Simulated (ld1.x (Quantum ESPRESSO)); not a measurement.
## fermium: TM semilocal pseudisation with PBE, scalar-relativistic reference atom.

ld1.x (Quantum ESPRESSO) 7.5 input, shortened:

```
&input
   title='Fm', zed=100., rel=1, dft='PBE', iswitch=3,
   config='[Rn] 5f11 6d1 6f-2 7s1 7p0'
 /
 &inputp
   pseudotype=1, tm=.true., lloc=3,
   nlcc=.false.
 /
4
7S  1  0   1.00   0.00  2.95  2.95  0.0
7P  2  1   0.00   0.00  4.10  4.10  0.0
6D  3  2   1.00   0.00  3.75  3.75  0.0
6F  4  3  -2.00   0.25  4.40  4.40  0.0
 &test
   configts(1)='6d1 7s1 7p0'
 /
```

All-electron outer shells of the reference configuration (PBE, scalar-relativistic, ld1.x):

```
shell  level (eV)  outermost node (bohr)  outermost maximum (bohr)
   5f      -16.42                   0.37                      0.81
   7s      -10.48                   1.48                      2.91
   6d       -7.59                   0.90                      2.08
   7p       -5.60                   1.91                      4.08
```

Q: Estimate the cutoffs (Ry, on a coarse ladder) from which the occupation-weighted sum of valence levels, in a spherical-Bessel basis at the reference potential, stays within 10 and 1 mRy of its value at 400 Ry.

A: 10 Ry and 15 Ry.

Q: Tests: 6d1 7s2 7p0; 6d1 7s0 7p0; 6d1 7s1.5 7p0; 6d0 7s2 7p0; 6d2 7s0 7p0; 6d1 7s1 7p1; 6d0 7s2 7p1. Which has the largest error in its energy relative to the reference configuration, and how large is it?

A: 6d0 7s2 7p1, with +178 meV (all-electron minus pseudo) on -6.66 eV.

Time and hardware: the calculation behind this took 2.5 s of wall time on one thread (processor not recorded).
